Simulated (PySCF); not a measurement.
Ground-state electric properties of a mixed set of molecules.

All values: B3LYP/def2-SVPD (PySCF) at GFN2-xTB geometries, gas phase, one conformer each. Core orbitals are frozen in the response; Δα² is half the sum of the squared differences of the principal polarisabilities. Dipoles and anisotropies that the point group forbids are given as zero.

Question: Rank by mean static polarisability, highest first.
A. `C1CC12CC2`
B. `C=CC1CC1`
C. `CO[C@@H]1C[C@@H]1C(N)=O`
D. `C=Cc1ncnc(F)n1`

Answer: D (11.84 Å³), C (11.14 Å³), B (9.02 Å³), A (8.43 Å³).

Question: Rank by dipole moment, highest first.
A. `[CH3:1][O:2][CH2:3]/[CH:4]=[N:5]/[C:6]([CH3:7])=[O:8]` with C1–O2–C3–C4 72°, O2–C3–C4–N5 -145°, C4–N5–C6–C7 -109°
B. `[CH3:1][O:2][C@@H:3]1[CH2:4][C@@H:5]1[C:6]([NH2:7])=[O:8]` with C1–O2–C3–C4 -83°, C4–C5–C6–N7 -47°, C5–C6–N7–H -21° and -174°
C. `[O:1]=[CH:2][NH:3][CH2:4]/[CH:5]=[CH:6]/[CH2:7][OH:8]` with O1–C2–N3–C4 2°, C2–N3–C4–C5 118°, N3–C4–C5–C6 130°, C5–C6–C7–O8 -2°, C6–C7–O8–H -59°
D. `[CH2:1]=[CH:2][c:3]1[n:4][cH:5][n:6][c:7]([F:8])[n:9]1` with C1–C2–C3–N4 180°
E. `[CH3:1][CH2:2][CH2:3][S:4][CH2:5][F:6]` with C1–C2–C3–S4 178°, C2–C3–S4–C5 80°, C3–S4–C5–F6 66°
F. `[CH2:1]=[CH:2][CH:3]1[CH2:4][CH2:5]1` with C1–C2–C3–C4 -145°

Answer: B (5.15 D), A (3.82 D), C (3.40 D), D (2.29 D), E (1.90 D), F (0.58 D).

Question: Rank by polarisability anisotropy Δα, lowest first.
A. `[CH2:1]=[CH:2][c:3]1[n:4][cH:5][n:6][c:7]([F:8])[n:9]1` with C1–C2–C3–N4 180°
B. spiropentane, `C1CC12CC2`
C. `[CH3:1][O:2][CH2:3]/[CH:4]=[N:5]/[C:6]([CH3:7])=[O:8]` with C1–O2–C3–C4 72°, O2–C3–C4–N5 -145°, C4–N5–C6–C7 -109°
D. `[O:1]=[CH:2][NH:3][CH2:4]/[CH:5]=[CH:6]/[CH2:7][OH:8]` with O1–C2–N3–C4 2°, C2–N3–C4–C5 118°, N3–C4–C5–C6 130°, C5–C6–C7–O8 -2°, C6–C7–O8–H -59°
E. `[CH3:1][O:2][C@@H:3]1[CH2:4][C@@H:5]1[C:6]([NH2:7])=[O:8]` with C1–O2–C3–C4 -83°, C4–C5–C6–N7 -47°, C5–C6–N7–H -21° and -174°
F. `[CH3:1][CH2:2][CH2:3][S:4][CH2:5][F:6]` with C1–C2–C3–S4 178°, C2–C3–S4–C5 80°, C3–S4–C5–F6 66°

Answer: B (1.76 Å³), F (3.20 Å³), E (3.89 Å³), C (5.17 Å³), D (6.37 Å³), A (8.90 Å³).

All values together:

| SMILES | formula | μ (D) | HOMO (eV) | LUMO (eV) | α (Å³) | Δα (Å³) | electrons | α per electron (Å³) |
| --- | --- | --- | --- | --- | --- | --- | --- | --- |
| COC/C=N/C(C)=O | C5H9NO2 | 3.82 | -7.13 | -1.46 | 11.79 | 5.17 | 62 | 0.190 |
| C1CC12CC2 | C5H8 | 0.00 | -7.65 | 0.77 | 8.43 | 1.76 | 38 | 0.222 |
| C=Cc1ncnc(F)n1 | C5H4FN3 | 2.29 | -8.04 | -2.67 | 11.84 | 8.90 | 64 | 0.185 |
| CO[C@@H]1C[C@@H]1C(N)=O | C5H9NO2 | 5.15 | -6.89 | 0.19 | 11.14 | 3.89 | 62 | 0.180 |
| CCCSCF | C4H9FS | 1.90 | -6.62 | 0.12 | 10.93 | 3.20 | 58 | 0.188 |
| C=CC1CC1 | C5H8 | 0.58 | -6.71 | 0.17 | 9.02 | 4.37 | 38 | 0.237 |
| O=CNC/C=C/CO | C5H9NO2 | 3.40 | -7.14 | -0.30 | 12.02 | 6.37 | 62 | 0.194 |

Conformers: `[CH3:1][O:2][CH2:3]/[CH:4]=[N:5]/[C:6]([CH3:7])=[O:8]` with C1–O2–C3–C4 72°, O2–C3–C4–N5 -145°, C4–N5–C6–C7 -109°; `[CH2:1]=[CH:2][c:3]1[n:4][cH:5][n:6][c:7]([F:8])[n:9]1` with C1–C2–C3–N4 180°; `[CH3:1][O:2][C@@H:3]1[CH2:4][C@@H:5]1[C:6]([NH2:7])=[O:8]` with C1–O2–C3–C4 -83°, C4–C5–C6–N7 -47°, C5–C6–N7–H -21° and -174°; `[CH3:1][CH2:2][CH2:3][S:4][CH2:5][F:6]` with C1–C2–C3–S4 178°, C2–C3–S4–C5 80°, C3–S4–C5–F6 66°; `[CH2:1]=[CH:2][CH:3]1[CH2:4][CH2:5]1` with C1–C2–C3–C4 -145°; `[O:1]=[CH:2][NH:3][CH2:4]/[CH:5]=[CH:6]/[CH2:7][OH:8]` with O1–C2–N3–C4 2°, C2–N3–C4–C5 118°, N3–C4–C5–C6 130°, C5–C6–C7–O8 -2°, C6–C7–O8–H -59°.

Q: How closely does the mean polarisability follow the number of electrons in this set?

A: The correlation coefficient is 0.97; α per electron runs from 0.180 to 0.237 Å³.

Run times: 7 timed runs behind this (TDDFT B3LYP/def2-SVPD; inputs of 13 to 17 atoms) took 15 to 65 s of wall time each (median 44 s), on one thread of Arm Neoverse V1 or Arm Neoverse V2 (where recorded). Some hosts were shared with other jobs.
